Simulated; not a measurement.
A nudged elastic band was laid between two geometries of C2H5FSSi (10 atoms, charge 0, multiplicity 1).

Level of theory: RKS PBE0/6-31G.

```json
{
  "movable images": "7",
  "climbing image": "yes",
  "spring": "5.0 eV/Å²",
  "optimiser": "quadratic models (default)",
  "start path": "through a guess of the saddle point",
  "force threshold": "0.03 eV/Å",
  "iteration limit": "39",
  "end points": "relaxed"
}
```

Image 0:

```xyz
10
Properties=species:S:1:pos:R:3
F -1.911 -0.083 0.015
C -0.533 0.093 -0.233
Si 0.508 -1.290 0.587
C -0.118 1.499 -0.379
S -0.120 0.557 -2.034
H 0.170 -1.344 2.049
H 1.955 -0.944 0.400
H 0.170 -2.591 -0.069
H -0.901 2.246 -0.302
H 0.863 1.805 -0.031
```

Image 8:

```xyz
10
Properties=species:S:1:pos:R:3
F -1.944 0.058 0.984
C -0.741 0.087 0.266
Si 0.390 -1.412 0.641
C -0.558 1.121 -0.557
S 0.872 1.187 -1.680
H -0.064 -1.965 1.957
H 1.818 -0.970 0.719
H 0.238 -2.458 -0.425
H -1.300 1.906 -0.649
H 1.374 2.395 -1.253
```

Question: Which bonds break or form, and what moves?

Answer: Bonds broken: C2–S5, C4–H10. Bonds formed: S5–H10.

Question: What energy profile does the band end with?

Answer: The run converged. The highest image is number 3 of 0 to 8, 3.65 eV above the first end and 3.39 eV above the last; the last end lies 0.26 eV above the first. Neighbouring images differ by up to 2.0 eV, so the band resolves the path poorly. A vibrational analysis at the climbing image gives one clearly imaginary mode, 829i cm⁻¹: a first-order saddle point. The orbitals stay closed-shell, which can raise the energy where a bond breaks towards radicals; this wasn't checked here. Limits of this set-up: no polarisation functions.

```tsv
image	path coordinate (Å)	energy (eV)	C2–S5 (Å)	C4–H10 (Å)	S5–H10 (Å)
0	0.00	0.00	1.90	1.09	2.56
1	0.54	0.42	1.91	1.08	2.27
2	1.09	2.40	1.98	1.26	1.79
3	1.63	3.65	2.02	1.85	1.42
4	2.23	3.19	2.23	2.21	1.35
5	2.82	1.62	2.46	2.44	1.35
6	3.42	0.67	2.65	2.52	1.37
7	4.02	0.31	2.74	2.47	1.38
8	4.62	0.26	2.76	2.42	1.38
```

Question: What is the geometry of the highest image?

Answer: 
```xyz
10
Properties=species:S:1:pos:R:3
F -1.885 -0.204 -0.255
C -0.519 0.186 -0.102
Si 0.482 -1.269 0.658
C -0.221 1.572 0.170
S 0.166 0.749 -1.913
H 0.028 -1.432 2.079
H 1.936 -0.925 0.596
H 0.183 -2.506 -0.132
H -1.131 2.195 0.074
H 1.045 1.583 -1.172
```

The band took 16 iterations and of the order of 7 core-minutes.

The run took 6.8 min on 1 CPU thread of a shared host.
